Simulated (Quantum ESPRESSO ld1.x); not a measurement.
ld1.x (Quantum ESPRESSO 7.5) input

```
 &input
    atom='Fm',
    iswitch=1,
    rel=2,
    dft='PBESOL',
    config='[Xe] 4f14 5d9',
    rel_dist='average',
    verbosity='high',
    lsmall=.true.,
    prefix='ld1',
    max_out_wfc=37,
    file_charge='ld1.rho',
 /
```

Output:

```
     Program LD1 v.7.5 starts

     --------------------------- All-electron run ----------------------------

     dirac relativistic calculation

     atomic number is100.00
     dft =PBESOL   lsd =0 sic =0 latt =0  beta=0.20 tr2=1.0E-14
     Exchange-correlation= PBESOL
                           (   1   4  10   8   0   0   0)
     mesh =2153 r(mesh) = 100.56757 a.u. xmin = -8.00 dx = 0.00800
     1 Ry =  13.60569312 eV, c = 137.03599908

     n l j   nl                  e(Ry)          e(Ha)          e(eV)
     Spin orbit split results
     1 0 0.5 1S 1( 2.00)  -10516.377288266   -5258.188644133-143082.6021498
     2 0 0.5 2S 1( 2.00)   -2062.153867184   -1031.076933592 -28057.0326893
     2 1 0.5 2P 1( 2.00)   -1993.836149655    -996.918074828 -27127.5227897
     2 1 1.5 2P 1( 4.00)   -1563.636307789    -781.818153895 -21274.3557598
     3 0 0.5 3S 1( 2.00)    -564.292907857    -282.146453928  -7677.5961358
     3 1 0.5 3P 1( 2.00)    -533.494331881    -266.747165940  -7258.5601624
     3 1 1.5 3P 1( 4.00)    -432.130118783    -216.065059392  -5879.4297854
     4 0 0.5 4S 1( 2.00)    -179.735986021     -89.867993010  -2445.4326690
     4 1 0.5 4P 1( 2.00)    -165.583018919     -82.791509459  -2252.8717418
     4 1 1.5 4P 1( 4.00)    -137.865502037     -68.932751018  -1875.7557130
     3 2 1.5 3D 1( 4.00)    -385.507274187    -192.753637094  -5245.0936693
     3 2 2.5 3D 1( 6.00)    -366.068817354    -183.034408677  -4980.6199908
     5 0 0.5 5S 1( 2.00)     -70.570699857     -35.285349928   -960.1632857
     5 1 0.5 5P 1( 2.00)     -64.604681660     -32.302340830   -878.9914730
     5 1 1.5 5P 1( 4.00)     -56.762685730     -28.381342865   -772.2956829
     4 2 1.5 4D 1( 4.00)    -116.040621614     -58.020310807  -1578.8130875
     4 2 2.5 4D 1( 6.00)    -111.108708389     -55.554354194  -1511.7109896
     4 3 2.5 4F 1( 6.00)     -82.429471060     -41.214735530  -1121.5100875
     4 3 3.5 4F 1( 8.00)     -81.046068540     -40.523034270  -1102.6879374
     5 2 1.5 5D 1( 3.60)     -47.848874094     -23.924437047   -651.0170972
     5 2 2.5 5D 1( 5.40)     -46.544927559     -23.272463780   -633.2760008
     Averaged results
     1 0     1S 1( 2.00)  -10516.377288266   -5258.188644133-143082.6021498
     2 0     2S 1( 2.00)   -2062.153867184   -1031.076933592 -28057.0326893
     2 1     2P 1( 6.00)   -1707.036255078    -853.518127539 -23225.4114364
     3 0     3S 1( 2.00)    -564.292907857    -282.146453928  -7677.5961358
     3 1     3P 1( 6.00)    -465.918189816    -232.959094908  -6339.1399111
     4 0     4S 1( 2.00)    -179.735986021     -89.867993010  -2445.4326690
     4 1     4P 1( 6.00)    -147.104674331     -73.552337165  -2001.4610559
     3 2     3D 1(10.00)    -373.844200087    -186.922100044  -5086.4094622
     5 0     5S 1( 2.00)     -70.570699857     -35.285349928   -960.1632857
     5 1     5P 1( 6.00)     -59.376684374     -29.688342187   -807.8609462
     4 2     4D 1(10.00)    -113.081473679     -56.540736839  -1538.5518288
     4 3     4F 1(14.00)     -81.638955334     -40.819477667  -1110.7545732
     5 2     5D 1( 9.00)     -47.066506173     -23.533253087   -640.3724394

     final scf error:  7.4E-15 reached in  31 iterations

     Etot =  -69461.754491 Ry,  -34730.877245 Ha, -945075.315386 eV

     Ekin =   90185.894195 Ry,   45092.947097 Ha, 1227041.600437 eV
     Encl = -180886.059161 Ry,  -90443.029581 Ha,-2461080.211178 eV
     Eh   =   22299.719196 Ry,   11149.859598 Ha,  303403.136109 eV
     Exc  =   -1061.308720 Ry,    -530.654360 Ha,  -14439.840754 eV

     normalization and overlap integrals

     s(1S/1S) =  1.000000  <r> =   0.0120  <r2> =    0.0002  r(max) =   0.0069
     LC norm =  0.84396097 + SC norm =  0.15603903 =  1.00000000
     s(1S/2S) = -0.000000
     s(1S/3S) = -0.000000
     s(1S/4S) = -0.000000
     s(1S/5S) = -0.000000
     s(2S/2S) =  1.000000  <r> =   0.0494  <r2> =    0.0030  r(max) =   0.0422
     LC norm =  0.96259884 + SC norm =  0.03740116 =  1.00000000
     s(2S/3S) = -0.000000
     s(2S/4S) = -0.000000
     s(2S/5S) =  0.000000
     s(2P/2P) =  1.000000  <r> =   0.0395  <r2> =    0.0020  r(max) =   0.0302
     LC norm =  0.96247877 + SC norm =  0.03752123 =  1.00000000
     s(2P/3P) =  0.000000
     s(2P/4P) =  0.000000
     s(2P/5P) =  0.000000
     s(2P/2P) =  1.000000  <r> =   0.0509  <r2> =    0.0032  r(max) =   0.0396
     LC norm =  0.96951694 + SC norm =  0.03048306 =  1.00000000
     s(2P/3P) =  0.000000
     s(2P/4P) =  0.000000
     s(2P/5P) =  0.000000
     s(3S/3S) =  1.000000  <r> =   0.1292  <r2> =    0.0193  r(max) =   0.1204
     LC norm =  0.98701572 + SC norm =  0.01298428 =  1.00000000
     s(3S/4S) =  0.000000
     s(3S/5S) =  0.000000
     s(3P/3P) =  1.000000  <r> =   0.1208  <r2> =    0.0172  r(max) =   0.1111
     LC norm =  0.98706545 + SC norm =  0.01293455 =  1.00000000
     s(3P/4P) =  0.000000
     s(3P/5P) =  0.000000
     s(3P/3P) =  1.000000  <r> =   0.1412  <r2> =    0.0232  r(max) =   0.1304
     LC norm =  0.98914571 + SC norm =  0.01085429 =  1.00000000
     s(3P/4P) =  0.000000
     s(3P/5P) =  0.000000
     s(4S/4S) =  1.000000  <r> =   0.2782  <r2> =    0.0875  r(max) =   0.2679
     LC norm =  0.99510784 + SC norm =  0.00489216 =  1.00000000
     s(4S/5S) =  0.000000
     s(4P/4P) =  1.000000  <r> =   0.2752  <r2> =    0.0864  r(max) =   0.2615
     LC norm =  0.99521537 + SC norm =  0.00478463 =  1.00000000
     s(4P/5P) =  0.000000
     s(4P/4P) =  1.000000  <r> =   0.3137  <r2> =    0.1118  r(max) =   0.2996
     LC norm =  0.99601434 + SC norm =  0.00398566 =  1.00000000
     s(4P/5P) =  0.000000
     s(3D/3D) =  1.000000  <r> =   0.1211  <r2> =    0.0172  r(max) =   0.1001
     LC norm =  0.98925016 + SC norm =  0.01074984 =  1.00000000
     s(3D/4D) =  0.000000
     s(3D/5D) =  0.000000
     s(3D/3D) =  1.000000  <r> =   0.1269  <r2> =    0.0188  r(max) =   0.1051
     LC norm =  0.98973735 + SC norm =  0.01026265 =  1.00000000
     s(3D/4D) =  0.000000
     s(3D/5D) =  0.000000
     s(5S/5S) =  1.000000  <r> =   0.5529  <r2> =    0.3413  r(max) =   0.5373
     LC norm =  0.99820468 + SC norm =  0.00179532 =  1.00000000
     s(5P/5P) =  1.000000  <r> =   0.5660  <r2> =    0.3589  r(max) =   0.5460
     LC norm =  0.99829759 + SC norm =  0.00170241 =  1.00000000
     s(5P/5P) =  1.000000  <r> =   0.6332  <r2> =    0.4482  r(max) =   0.6156
     LC norm =  0.99855942 + SC norm =  0.00144058 =  1.00000000
     s(4D/4D) =  1.000000  <r> =   0.3069  <r2> =    0.1084  r(max) =   0.2856
     LC norm =  0.99622703 + SC norm =  0.00377297 =  1.00000000
     s(4D/5D) =  0.000000
     s(4D/4D) =  1.000000  <r> =   0.3178  <r2> =    0.1160  r(max) =   0.2949
     LC norm =  0.99640886 + SC norm =  0.00359114 =  1.00000000
     s(4D/5D) = -0.000000
     s(4F/4F) =  1.000000  <r> =   0.2992  <r2> =    0.1038  r(max) =   0.2473
     LC norm =  0.99674267 + SC norm =  0.00325733 =  1.00000000
     s(4F/4F) =  1.000000  <r> =   0.3043  <r2> =    0.1072  r(max) =   0.2513
     LC norm =  0.99681730 + SC norm =  0.00318270 =  1.00000000
     s(5D/5D) =  1.000000  <r> =   0.6672  <r2> =    0.5009  r(max) =   0.6407
     LC norm =  0.99872354 + SC norm =  0.00127646 =  1.00000000
     s(5D/5D) =  1.000000  <r> =   0.6857  <r2> =    0.5286  r(max) =   0.6615
     LC norm =  0.99877504 + SC norm =  0.00122496 =  1.00000000

     LC charge = 76.07540642 + SC charge =  0.92459358 = 77.00000000

     ------------------------ End of All-electron run ------------------------
```

Run on one thread of a shared host, so times are rough (Intel(R) Xeon(R) Processor @ 2.60GHz): 0.58 s of CPU time, 1.1 s wall, 31 iterations on 2153 mesh points.
